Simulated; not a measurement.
Program: an electronic-structure code. Geometries: PBE0-D4/def2-TZVP. ΔE: electronic, gas phase. CCSD(T)/CBS is the MP2 limit (def2-TZVPP, def2-QZVPP) plus CCSD(T) − MP2 in def2-TZVPP, frozen cores. This one scheme is used for every species. DFT in def2-TZVPP. Scalar relativity is left out up to krypton. One conformer a species, not always the lowest.

Consider the ligand exchange at a Zn–N bond: `[SiH3][N]([SiH3])[Zn][Cl]` + `CCO` → `CC[O][Zn][Cl]` + `[SiH3]N[SiH3]`.

`[SiH3][N]([SiH3])[Zn][Cl]`:

Cartesian coordinates in Å:
```
Si -0.181 1.423 0.801
N -0.157 -0.044 -0.108
Si 1.176 -1.139 -0.133
Zn -1.631 -0.464 -1.095
Cl -3.316 -0.945 -2.225
H -1.478 2.111 0.543
H 0.929 2.334 0.406
H -0.062 1.172 2.265
H 0.840 -2.264 -1.052
H 2.420 -0.482 -0.620
H 1.459 -1.701 1.217
```

`CCO`:

```xyz
9

C    -0.279   -0.843    0.214
C    -0.079    0.655    0.138
O     1.152    1.015   -0.454
H    -1.217   -1.084    0.721
H     0.541   -1.313    0.761
H    -0.321   -1.286   -0.786
H    -0.058    1.086    1.141
H    -0.919    1.123   -0.395
H     1.180    0.645   -1.340
```

`CC[O][Zn][Cl]`:

Cartesian coordinates in Å:
```
C -0.337 1.338 -0.818
C -0.249 0.296 0.273
O 0.476 -0.811 -0.211
Zn 0.849 -2.283 0.685
Cl 1.364 -4.075 1.617
H 0.662 1.662 -1.117
H -0.841 0.929 -1.696
H -0.896 2.212 -0.471
H 0.237 0.732 1.157
H -1.264 0.001 0.579
```

`[SiH3]N[SiH3]`:

```xyz
10

Si    0.266   -1.349    0.739
N    -0.353    0.239    0.468
Si   -0.136    1.268   -0.900
H     1.257   -1.627   -0.329
H    -0.797   -2.392    0.696
H     0.919   -1.444    2.073
H    -0.973    0.592    1.184
H     0.906    0.653   -1.757
H     0.295    2.629   -0.478
H    -1.384    1.431   -1.697
```

```
                    species  r2SCANh-D4 energy (Eh)
`[SiH3][N]([SiH3])[Zn][Cl]`             -2876.95667
                      `CCO`              -155.00776
            `CC[O][Zn][Cl]`             -2394.02909
            `[SiH3]N[SiH3]`              -637.93120
```

Work out ΔE.

ΔE = (-2394.02909) + (-637.93120) − (-2876.95667) − (-155.00776) = 0.00414 Eh = +2.6 kcal/mol. CCSD(T)/CBS gives +2.8 kcal/mol.

Largest T1 diagnostic among the species: 0.015.

In def2-TZVPP, CCSD(T) changes the Hartree–Fock value by +2.6 kcal/mol (the triples alone add +0.5 kcal/mol) and MP2 changes it by +3.0 kcal/mol. From BLYP to BHLYP (50 % exact exchange), in def2-TZVPP and without D4, ΔE moves by +1.8 kcal/mol. The D4 term adds +1.6 kcal/mol with B3LYP and +0.9 kcal/mol with PBE0; it sums over pairs of atoms, weighted by their polarisabilities, and B3LYP, whose exchange is more repulsive, gets the larger term.

B3LYP here is the variant with VWN-RPA as its local correlation; programs differ in this.

Wall-clock times of runs on species here (9 to 11 atoms): PBE0-D4/def2-TZVPP single point (4 runs), 2.2 to 6.5 s each on 2 to 4 threads; r2SCANh-D4/def2-TZVPP single point (4 runs), 3.4 to 8.5 s each on 2 to 4 threads; MP2/def2-QZVPP single point, 15 s on 2 threads; CCSD(T)/def2-TZVPP single point (2 runs), 13 to 30 s each on 2 threads, plus one NVIDIA H100 GPU for one of the runs; PBE0-D4/def2-TZVP relaxation (4 runs), 14 to 63 s each on 2 to 4 threads; PBE0-D4/def2-TZVP vibrational analysis (4 runs), 63 s to 3.3 min each on 2 to 4 threads. They ran on Arm Neoverse V1 or Intel Xeon Platinum 8375C (where recorded). Some hosts and some GPUs were shared, so the times are rough. The program was a development build.
